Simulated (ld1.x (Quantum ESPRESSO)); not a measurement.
# calcium: RRKJ pseudisation with PBEsol, scalar-relativistic reference atom.

| Quantity | Value |
| --- | --- |
| Element | calcium |
| Generator | ld1.x (Quantum ESPRESSO) 7.5 |
| Type | norm-conserving RRKJ (Kleinman–Bylander form) |
| Functional | PBEsol |
| Relativity | scalar-relativistic |
| Frozen core | [Ar] |
| Valence charge | 2 |
| Reference configuration | 3d0 4s2 4p0 |
| Partial waves | 4s (bound): rc 2.45 bohr; 3d (bound, empty): rc 1.65 bohr; 4p (bound, empty): rc 4.20 bohr |
| Local potential | the p channel |
| Core correction | Bessel-smoothed model core inside 1.55 bohr |
| rho0 | 0.005 |

All-electron outer shells of the reference configuration (PBEsol, scalar-relativistic, ld1.x):

```json
{"shell": "3s", "level (eV)": "-46.96", "outermost node (bohr)": "0.45", "outermost maximum (bohr)": "0.99"}
{"shell": "3p", "level (eV)": "-27.95", "outermost node (bohr)": "0.42", "outermost maximum (bohr)": "1.04"}
{"shell": "4s", "level (eV)": "-3.76", "outermost node (bohr)": "1.43", "outermost maximum (bohr)": "3.38"}
{"shell": "3d", "level (eV)": "-1.96", "outermost node (bohr)": "–", "outermost maximum (bohr)": "1.27"}
{"shell": "4p", "level (eV)": "-1.39", "outermost node (bohr)": "1.63", "outermost maximum (bohr)": "4.39"}
```

Q: Is a potential produced?

A: No. ld1.x (Quantum ESPRESSO) 7.5 stopped with "compute_chi: n is too large": the Bessel-function wave could not be built (negative determinant in compute_phi), and the routine for χ then failed on it.

Run time: the calculation behind this lasted 0.7 s of wall time on one thread (processor not recorded).
